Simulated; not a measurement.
C2H3, charge +1, singlet, at a GFN2-xTB geometry (a state made from the parent by changing its charge); PBE0/6-31G**.

The input:
Input:
```yaml
crystal:
  periodic: [false, false, false]
  atoms:
    - {symbol: C, position_ang: [0.67175105, -0.09177650, 0.01549365]}
    - {symbol: C, position_ang: [-0.55011152, 0.07515777, -0.01268809]}
    - {symbol: H, position_ang: [1.73358218, -0.23684682, 0.03998434]}
    - {symbol: H, position_ang: [-1.11487650, 1.01897035, -0.05483287]}
    - {symbol: H, position_ang: [-1.34854289, -0.68241113, -0.00198485]}
basis:
  gaussian:
    orbitals: 6-31G__.json
hamiltonian:
  xc: pbe0
total_charge: 1
accuracy: high
```
The basis file holds 6-31G** in the JSON format of the Basis Set Exchange.

The log (banner, timings and long lists left out):

```
Functional definition: PBE0
943 factors; integrals over basis functions are off by at most 3.1e-9 eV
mean field evaluation 1: about -2102.8876 eV, gradient 4.8e1 eV
mean field evaluation 2: about -2103.3968 eV, gradient 4.4e1 eV
mean field evaluation 4: about -2108.3333 eV, gradient 2.1e0 eV
mean field evaluation 8: about -2108.3470 eV, gradient 2.2e-2 eV
mean field evaluation 16: about -2108.3470 eV, gradient 1.7e-8 eV
mean field -2108.34695386 eV, -77.4803214654 hartree, gradient 1.7e-8 eV, S^2 0.000000; 0 other end points of the search recorded, 0 dependent functions left out
reference -2108.34695519 eV, -77.4803215143 hartree; 7, 7 occupied and 38, 38 virtual orbitals, 943 factors
Total energy: -2108.34695519 eV, -77.4803215143 hartree
```
